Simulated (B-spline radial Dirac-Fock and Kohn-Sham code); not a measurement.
# Scattering functions of Es⁴⁺

System: einsteinium as Es⁴⁺, configuration [Rn] 5f9.

Model: relativistic Hartree-Fock (Dirac-Fock) wave functions, averaged over the configuration. Program: a radial finite-basis atomic code. f₀ is the Fourier transform of the spherical electron density, S the Waller-Hartree incoherent function, and s = sin θ/λ. The electron scattering factor follows from the Mott-Bethe formula f_e = 0.023934 Å⁻¹·(Z − f₀)/s².

```
s (Å⁻¹)      f₀       S  f_e (Å)
      0  95.000   0.000        –
   0.05  94.185   0.853   46.099
    0.1  91.861   3.096   17.087
   0.15  88.353   6.035   11.325
    0.2  84.094   9.074    8.919
   0.25  79.508  11.957    7.465
    0.3  74.935  14.675    6.400
   0.35  70.598  17.271    5.549
    0.4  66.606  19.749    4.846
   0.45  62.989  22.090    4.256
    0.5  59.726  24.287    3.760
    0.6  54.096  28.329    2.985
    0.7  49.388  32.048    2.423
    0.8  45.364  35.511    2.006
    0.9  41.878  38.729    1.688
      1  38.826  41.725    1.440
    1.1  36.122  44.509    1.244
    1.2  33.692  47.071    1.085
    1.4  29.431  51.474    0.850
    1.6  25.767  55.025    0.685
    1.8  22.628  58.011    0.564
      2  20.021  60.669    0.473
    2.5  15.659  66.503    0.319
      3  13.304  71.392    0.228
    3.5  11.629  75.259    0.171
      4  10.078  78.198    0.133
      5   7.412  82.290    0.088
      6   5.775  85.100    0.062
```

f₀ starts at the number of electrons, 95, and has fallen to half at s ≈ 0.75 Å⁻¹. The sum of ⟨r²⟩ over the electrons is 44.82 bohr². For an ion f_e diverges as s goes to zero, because of the net charge.

Values without a named source are computed, but for edge energies of neutral atoms, which are taken from tables.
